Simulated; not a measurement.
The numbers below are computed, except where a source is named.
Species: Am IV. Configuration: [Rn] 5f6 (the NIST ground configuration).

Code: a radial shooting solver on a logarithmic mesh with Libxc functionals. Model: Dirac Kohn-Sham, LDA (Slater exchange, Perdew-Wang correlation), spin-unpolarised, spherical densities, finite nucleus; open shells fill j = l - 1/2 first; Fermi nuclear charge, rms radius 5.9048 fm.

Energy parts (eV):
total: -829393.97
kinetic: 1032025.53
electron-nucleus: -2153741.99
Hartree: 305715.20
exchange-correlation: -13392.70

Orbitals (lengths in bohr, moments of r in powers of bohr; <r^-3> diverges for s and p1/2):
orbital  occ.  eigenvalue (eV)  <r^-3>       <r^4>
1s1/2       2        -125013.9       -   1.656e-07
2s1/2       2        -23660.72       -  0.00002208
2p1/2       2        -22877.43       -  0.00001246
2p3/2       4        -18388.02   39710  0.00002485
3s1/2       2        -6053.785       -   0.0007842
3p1/2       2        -5689.193       -   0.0006590
3p3/2       4        -4646.251    9984    0.001089
3d3/2       4        -4061.698    1784   0.0006828
3d5/2       6        -3853.742    1347   0.0007868
4s1/2       2        -1589.656       -     0.01567
4p1/2       2        -1422.382       -     0.01577
4p3/2       4        -1145.792    2681     0.02481
4d3/2       4        -877.7017   453.0     0.02551
4d5/2       6        -827.3462   332.3     0.02885
4f5/2       6        -474.1077   83.74     0.02902
4f7/2       8        -460.6198   78.03     0.03078
5s1/2       2        -378.4750       -      0.2702
5p1/2       2        -311.5055       -      0.3188
5p3/2       4        -243.0146   660.8      0.5079
5d3/2       4        -144.3442   93.66      0.8286
5d5/2       6        -134.1327   67.55      0.9515
5f5/2       6         -29.9266   8.313       6.878
5f7/2       0         -28.6580   7.530       7.727
6s1/2       2         -77.2708       -       6.333
6p1/2       2         -57.3934       -       9.890
6p3/2       4         -45.9706   105.7       17.22

The highest occupied level is 5f5/2 at -29.927 eV. The density falls to 0.001 e/bohr^3 at r = 3.49 bohr. Summed over all electrons, <r^2> = 50.70 bohr^2, which gives a Langevin (diamagnetic) susceptibility term of -40.2 x 10^-6 cm^3/mol. For comparison, the ionisation energy in NIST's Atomic Spectra Database is 36.8 eV (semi-empirical). In exact Kohn-Sham theory the highest level is minus the ionisation energy, but local and semilocal functionals leave it too shallow, through self-interaction and a potential that decays too fast; potentials with the right tail come closer. The electron density at the nucleus is 7.848e+06 e/bohr^3.

Beside tabulated values, note that spin-unpolarised runs miss the spin-polarisation part of the exchange energy of open shells.

The calculation behind this took 0.26 s of wall time on one thread (processor not recorded).
